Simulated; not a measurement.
Species: Db VI. Configuration: [Rn] 5f14.

Method: Dirac Kohn-Sham, LDA (Slater exchange, Perdew-Wang correlation), spin-unpolarised, spherical densities, finite nucleus; Fermi nuclear charge, rms radius 5.96 fm (estimated from 0.836 A^(1/3) + 0.57 fm); computed with a radial shooting solver on a logarithmic mesh with Libxc functionals.

Energy parts (eV):
| part | energy |
|---|---|
| total | -1080169.95 |
| kinetic | 1444059.95 |
| electron-nucleus | -2896456.40 |
| Hartree | 388453.46 |
| exchange-correlation | -16226.97 |

Orbitals (lengths in bohr, moments of r in powers of bohr):
orbital,occ.,eigenvalue (eV),<1/r>
1s1/2,2,-161015.2,159.0
2s1/2,2,-31768.88,41.64
2p1/2,2,-30857.67,41.88
2p3/2,4,-23294.23,26.61
3s1/2,2,-8385.358,14.84
3p1/2,2,-7949.669,14.81
3p3/2,4,-6148.332,10.74
3d3/2,4,-5461.621,10.65
3d5/2,6,-5129.779,9.960
4s1/2,2,-2336.341,6.355
4p1/2,2,-2128.607,6.263
4p3/2,4,-1628.802,4.869
4d3/2,4,-1301.901,4.702
4d5/2,6,-1216.027,4.457
4f5/2,6,-785.0441,4.232
4f7/2,8,-760.5125,4.141
5s1/2,2,-600.7618,2.917
5p1/2,2,-511.6311,2.809
5p3/2,4,-375.6946,2.266
5d3/2,4,-245.4024,2.051
5d5/2,6,-225.6079,1.949
6s1/2,2,-136.5722,1.237
6p1/2,2,-107.8672,1.123
6p3/2,4,-83.9105,0.9049
5f5/2,6,-78.3258,1.496
5f7/2,8,-74.9371,1.454

The highest occupied level is 5f7/2 at -74.937 eV. The density falls to 0.001 e/bohr^3 at r = 2.92 bohr. For comparison, the ionisation energy in NIST's Atomic Spectra Database is 86 eV (theoretical). In exact Kohn-Sham theory the highest level is minus the ionisation energy, but local and semilocal functionals leave it too shallow, through self-interaction and a potential that decays too fast; potentials with the right tail come closer. Summed over all electrons, <r^2> = 39.66 bohr^2, which gives a Langevin (diamagnetic) susceptibility term of -31.4 x 10^-6 cm^3/mol.

Run time: the run behind this took 0.24 s of wall time on one thread (processor not recorded).
